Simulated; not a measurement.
Initial-state core-level shifts of the actinium ion Ac+ when its valence configuration changes from [Rn] 7s2. All-electron calculation, Dirac Kohn-Sham, PBE, spin-unpolarised, spherical densities, finite nucleus; open shells fill j = l - 1/2 first; Fermi nuclear charge, rms radius 5.6697 fm. Program: a radial shooting solver on a logarithmic mesh with Libxc functionals. Shifts are changes of the shell-averaged eigenvalues in eV (positive: less bound); the change of the density at the nucleus, which sets a Mossbauer isomer shift, is in e/bohr^3, on a base of 4.846e+06.

valence              3s      3d      4s      4d  density at nucleus
5f2              +7.016  +6.999  +6.982  +6.980              -373.4
7s1.5 7p0.5      -0.482  -0.482  -0.482  -0.482               -61.3
5f1 7s1          +4.838  +4.827  +4.809  +4.805              -220.7
5f1.5 6d0.5      +6.536  +6.524  +6.501  +6.499              -362.4
6d1 7s1          +1.494  +1.499  +1.483  +1.484              -160.2
6d1 7s0.5 7p0.5  +1.016  +1.021  +1.004  +1.005              -220.2
7s1 7p1          -0.958  -0.958  -0.958  -0.957              -123.9

Cost: 8 timed runs behind this took 0.14 to 0.21 s of wall time each (median 0.16 s), on one thread (processor not recorded).
